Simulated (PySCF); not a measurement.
Work out the structure from these simulated measurements.

Formula: C4H13NSi.

* NMR, other nuclei: isotropic shieldings of nuclei other than C and H, by class: 220 (1 N), 406 (1 Si) ppm [GIAO B3LYP/pcSseg-1]
* UV, first state: lowest singlet excitation: 6.11 eV (203 nm, f = 0.010) [TDDFT wB97X-D/def2-SVPD]
* XPS: Si2p3/2 106.7, C1s 290.3 (×3), C1s 291.5, N1s 404.0, Si1s 1846.6 eV [ΔSCF SCAN, pcX-2 on the ionised atom, pcseg-1 elsewhere, spin-free X2C, 2p3/2 from a spin–orbit splitting computed afterwards within the 2p shell]
* 1H NMR: chemical shifts (computed TMS as zero) by class: 4.62 (3 H), 1.17 (9 H), -0.38 (1 H) ppm [GIAO B3LYP/pcSseg-1]
* 13C NMR: chemical shifts (computed TMS as zero) by class: 50.1 (1 C), 34.6 (3 C) ppm [GIAO B3LYP/pcSseg-1]
* Polarisability: 85.6 au [wB97X-D/def2-SVPD]
* Rotational structure: rotational constants A, B, C: 4.286, 1.686, 1.678 GHz [PBE0-D3(BJ)/def2-SVP]
* Triplet: lowest triplet excitation (Tamm–Dancoff): 5.90 eV [TDA wB97X-D/def2-SVPD]
* Dipole: 1.34 D [wB97X-D/def2-SVPD]

The electronic properties come from PySCF, for the isolated species, density fitting. Levels stand in brackets. Geometry: PBE0-D3(BJ)/def2-SVP; no solvent, vibrations or thermal averaging. Each NMR value is the plain mean over a class of atoms that symmetry, rotation or inversion makes alike.

Task: Give a SMILES that accounts for the data.

Result: 4 carbons fall into 2 classes; from least to most shielded: carbon bonded to 3 C and N (50.1 ppm), carbon bonded to C and 3 H (34.6 ppm, 3 C, up to 2.8 ppm apart in this geometry). Hydrogen classes from least to most shielded: 3 H on a silicon bonded to N and 3 H (4.62 ppm), 9 H on 3 like atoms (carbon bonded to C and 3 H) (1.17 ppm, a mean of values up to 0.7 ppm apart in this geometry), 1 H on a nitrogen bonded to C, Si and H (-0.38 ppm). The other shieldings belong to: 220 ppm, nitrogen bonded to C, Si and H; 406 ppm, silicon bonded to N and 3 H. The core levels belong to: Si2p3/2 106.7 eV, silicon bonded to N and 3 H; C1s 290.3 eV, carbon bonded to C and 3 H; C1s 291.5 eV, carbon bonded to 3 C and N; N1s 404.0 eV, nitrogen bonded to C, Si and H; Si1s 1846.6 eV, silicon bonded to N and 3 H. One atom of each topological class was ionised and stands for its class. By its constants the optimised geometry is a nearly prolate symmetric top. Structure: SiH3(NHtBu) (`[H][Si]([H])([H])NC(C)(C)C`). Computed isomers that give other values at the same levels: `CCCN(C)[SiH3]` (rotational constant A: 3.947 GHz; this holds for the one conformer computed); `[H][Si](C)(C)N(C)C` (13C chemical shifts (computed TMS as zero) by class: 39.7 (2 C), -2.1 (2 C) ppm); `[H][Si](C)(C)NCC` (13C chemical shifts (computed TMS as zero) by class: 41.3 (1 C), 22.3 (1 C), -2.3 (2 C) ppm). The assignments are read from this structure; whether some other isomer fits the data as well wasn't checked.

Run times: 7 timed runs behind this (inputs of 19 atoms) took 15 to 69 s of wall time each (median 33 s), on one thread of various AMD EPYC and Arm Neoverse processors (where recorded). For example: B3LYP/pcSseg-1 NMR shielding (3 runs), 15 to 29 s each; PBE0-D3(BJ)/def2-SVP geometry optimisation (2 runs), 33 to 69 s each; TDDFT wB97X-D/def2-SVPD, 53 s. The times give a sense of scale, and aren't a controlled comparison. Some hosts were shared with other jobs, which can slow a run.
